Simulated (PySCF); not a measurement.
Work out the structure from these simulated measurements.

Formula: C6H8O.

* NMR, other nuclei: isotropic shieldings of nuclei other than C and H, by class: 291 (1 O) ppm [GIAO CAM-B3LYP/pcSseg-2]
* Dipole: 1.54 D [B3LYP/def2-SVPD]
* Triplet: lowest triplet excitation (Tamm–Dancoff): 5.36 eV [TDA B3LYP/def2-SVPD]
* UV, first state: lowest singlet excitation: 6.48 eV (191 nm, f = 0.003) [TDDFT B3LYP/def2-SVPD]
* 1H NMR: chemical shifts (computed TMS as zero) by class: 4.72 (1 H), 4.62 (1 H), 4.51 (1 H), 2.74 (1 H), 2.54 (1 H), 2.47 (1 H), 2.33 (1 H), 1.66 (1 H) ppm [GIAO CAM-B3LYP/pcSseg-2]
* Valence photoelectron: vertical ionisation energy: 9.22 eV [ΔSCF B3LYP/def2-SVPD]
* Polarisability: 72.4 au [B3LYP/def2-SVPD]
* Couplings: largest of the computed one-bond spin–spin couplings (means over like bonds): 13C–1H +272.0, 13C–13C +197.5, 13C–1H +157.9, 13C–1H +154.2, 13C–1H +153.5, 13C–1H +144.8, 13C–1H +143.2, 13C–1H +138.9 Hz [B3LYP/pcJ-1, spin–dipole term left out]
* Rotational structure: rotational constants A, B, C: 7.651, 1.544, 1.376 GHz [PBE0-D3(BJ)/def2-SVP]
* 13C NMR: chemical shifts (computed TMS as zero) by class: 87.0 (1 C), 85.2 (1 C), 76.8 (1 C), 71.1 (1 C), 31.1 (1 C), 28.7 (1 C) ppm [GIAO CAM-B3LYP/pcSseg-2]

Electronic properties: PySCF, gas phase, density fitting. Levels stand in brackets. The structure is a single PBE0-D3(BJ)/def2-SVP conformer in the gas phase; no vibrational or solvent corrections. NMR classes are plain means over equivalent atoms (diastereotopic ones count apart unless rotation or inversion swaps them), as if these changed places fast.

Task: Propose a structure and show how it fits.

Result: Numbering: `[CH:1]#[C:2][CH2:3][C@@H:4]1[CH2:5][CH2:6][O:7]1`. Its formula, C6H8O, gives 3 degrees of unsaturation: 1 ring and 2 π bonds in the structure found. 6 carbons fall into 6 classes; from least to most shielded: alkyne carbon [C2] (87.0 ppm), ring sp3 carbon bound to oxygen [C4] (85.2 ppm), terminal alkyne carbon [C1] (76.8 ppm), ring sp3 carbon bound to oxygen [C6] (71.1 ppm), propargylic carbon [C3] (31.1 ppm), four-membered-ring carbon [C5] (28.7 ppm). Hydrogen classes from least to most shielded: 1 H on an sp3 carbon bound to oxygen, C4 (4.72 ppm), 1 H on an sp3 carbon bound to oxygen, C6 (4.62 ppm), 1 H on an sp3 carbon bound to oxygen, C6 (4.51 ppm), 1 H on a four-membered-ring carbon, C5 (2.74 ppm), 1 H on a propargylic carbon, C3 (2.54 ppm), 1 H on a propargylic carbon, C3 (2.47 ppm), 1 H on a four-membered-ring carbon, C5 (2.33 ppm), 1 H on a terminal alkyne carbon, C1 (1.66 ppm). The other shieldings belong to: 291 ppm, cyclic ether oxygen [O7]. The couplings run between: +272.0 Hz, terminal alkyne carbon [C1] and its hydrogen; +197.5 Hz, terminal alkyne carbon [C1] and alkyne carbon [C2]; +157.9 Hz, sp3 carbon bound to oxygen [C4] and its hydrogen; +154.2 Hz, sp3 carbon bound to oxygen [C6] and its hydrogen; +153.5 Hz, sp3 carbon bound to oxygen [C6] and its hydrogen; +144.8 Hz, four-membered-ring carbon [C5] and its hydrogen; +143.2 Hz, four-membered-ring carbon [C5] and its hydrogen; +138.9 Hz, propargylic carbon [C3] and its hydrogen. The first electron is taken from the HOMO, whose largest Löwdin shares are 0.47 on the cyclic ether oxygen, 0.08 on each of 2 atoms of one kind (sp3 carbon bound to oxygen) and 0.07 on the terminal alkyne carbon. The optimised geometry has point group C1 and is an asymmetric top. Structure: `C#CC[C@@H]1CCO1`. Computed isomers that give other values at the same levels: `CC=C=CC(C)=O` (13C chemical shifts (computed TMS as zero) by class: 237.0 (1 C), 211.2 (1 C), 105.5 (1 C), 99.9 (1 C), 29.1 (1 C), 15.4 (1 C) ppm); `OCC1C=CC=C1` (13C chemical shifts (computed TMS as zero) by class: 153.2 (2 C), 148.9 (2 C), 65.1 (1 C), 63.7 (1 C) ppm); `C=C/C=C/C(C)=O` (rotational constant A: 8.820 GHz; this holds for the one conformer computed). The assignments are read from this structure; whether some other isomer fits the data as well wasn't checked. The mirror image fits equally.

Shape of the structure used: `[CH:1]#[C:2][CH2:3][C@@H:4]1[CH2:5][CH2:6][O:7]1`: C2–C3–C4–C5 -72°.

Wall times with 15 atoms in the input: PBE0-D3(BJ)/def2-SVP geometry optimisation (2 runs), 24 to 34 s each; B3LYP/pcJ-1 indirect spin-spin coupling, 50 s; CAM-B3LYP/pcSseg-2 NMR shielding (3 runs), 76 s to 1.7 min each; TDDFT B3LYP/def2-SVPD, 2.6 min. They ran on one thread (processor not recorded). The times give a sense of scale, and aren't a controlled comparison.
